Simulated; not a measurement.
Reactions of C4H10S (`CCSCC`).

Gas-phase electronic energies from the program, PBE0-D4/def2-TZVP geometries. CCSD(T)/CBS is the MP2 limit (def2-TZVPP, def2-QZVPP) plus CCSD(T) − MP2 in def2-TZVPP, frozen cores. Elements past krypton have def2 core potentials. For Sn outer-core shells are correlated without core-valence functions, which leaves a few kJ/mol of doubt a bond. Scalar relativity is left out up to krypton. Each species was taken in one conformer, which may not be the lowest.

(1) Order these by ΔE at CCSD(T)/CBS, lowest first. (Estimate.)
A. `CCSCC` + `[OH][Zn][O][SiH3]` → `C[O][Zn][O][SiH3]` + `CCSC`
B. `CCSCC` + `C=CCS` → `C=CCSCC` + `CCS`
C. `CCSCC` + `[AlH2][NH][AlH2]` → `[CH3][AlH][NH][AlH2]` + `CCSC`
D. `CCSCC` + `C[S][Sn][SH]` → `C[S][Sn][S]C` + `CCSC`

Largest T1 diagnostic: 0.016, for `[OH][Zn][O][SiH3]`.

## Answers

(1) C (-0.44 eV), B (-0.10 eV), D (+0.40 eV), A (+0.74 eV).

Wall-clock times of runs on species here: PBE0-D4/def2-TZVP vibrational analysis (10 runs), 50 s to 3.6 min each. They ran on 2 to 4 threads of various AMD EPYC, Arm Neoverse and Intel Xeon processors (where recorded), plus one NVIDIA H100 GPU for 3 of the runs. Some shared hosts and GPUs; development build.
